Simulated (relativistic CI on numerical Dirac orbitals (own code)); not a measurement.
## Magnetism of Es²⁺, 5f11, in a crystal field

Calculated by Dirac-Coulomb-Breit CI, KLI orbitals optimised for each configuration, a model potential for QED, valence Slater integrals scaled by 0.8, one configuration in a parametric crystal field (own radial code).

Field parameters in Wybourne normalisation; cubic f-shell fields have B⁴₄ = √(5/14) B⁴₀ and B⁶₄ = −√(7/2) B⁶₀. The field is a parameter set, without covalency.

S is read from ⟨S²⟩ = S(S + 1).

Powder χT (cm³ K mol⁻¹) by Van Vleck's formula, with temperature-independent terms:

```
                                                                                                         Field   2 K   5 K  10 K  20 K  50 K  100 K  200 K  300 K
C2v, B20 = 320, B22 = -530, B40 = 600, B42 = 330, B44 = 840, B60 = 190, B62 = 260, B64 = -810, B66 = -990 cm⁻¹  5.63  6.07  6.78  7.89  9.08   9.82   10.5   10.8
C2v, B20 = 1090, B22 = -220, B40 = 1440, B42 = 20, B44 = 520, B60 = 440, B62 = -70, B64 = -650, B66 = 960 cm⁻¹  7.45  7.58   7.8  8.23  9.13    9.8   10.5   10.8
                                                         D3h, B20 = 730, B40 = 30, B60 = -1070, B66 = 950 cm⁻¹  5.07  5.27  5.62  6.31  7.94   9.25   10.3   10.8
                                                         D3h, B20 = 810, B40 = -960, B60 = -110, B66 = 20 cm⁻¹  6.46   7.6  8.95    10  10.7     11   11.2   11.2
                                                                              Oh, B40 = -1890, B60 = -640 cm⁻¹  7.69  7.75  7.83  8.01  8.53   9.27   10.2   10.6
                                                                                Oh, B40 = 2370, B60 = 220 cm⁻¹  7.74   7.9  8.15  8.67  9.86   10.5   10.9     11
```

Task: For Oh, B40 = 2370, B60 = 220 cm⁻¹: what effective moment follows at 300 K?

Result: μ_eff = √(8χT) = 9.39 μB. The LS value g√(J(J + 1)) of the free ion's ⁴I°15/2 level is 9.58 μB.
